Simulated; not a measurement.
Coulomb parameter of the 6d shell of neutral seaborgium in the model configuration [Rn] 5f14 6d4.5 7s1.5, as a second difference U = [E(n + 0.5) + E(n - 0.5) - 2 E(n)] / (0.5)^2 with all orbitals relaxed. "Bare": the charge of the atom changes with n. "Screened": the 7s shell takes up the change at fixed total charge, which measures U(6d,6d) + U(7s,7s) - 2 U(6d,7s). Method: scalar-relativistic Kohn-Sham, PBE, spin-unpolarised, spherical densities, finite nucleus; Fermi nuclear charge, rms radius 5.97 fm (estimated from 0.836 A^(1/3) + 0.57 fm); computed with a radial shooting solver on a logarithmic mesh with Libxc functionals. Estimate both.

Answer. U(bare) = 6.992 eV, U(screened by 7s) = 0.220 eV, against the Slater integral F0(6d,6d) = 10.367 eV with frozen orbitals. The step up makes a negative ion, whose loosely bound charge lowers the bare value.

Cost: 5 timed runs behind this needed 0.19 to 0.42 s of wall time each (median 0.19 s), on one thread (processor not recorded).
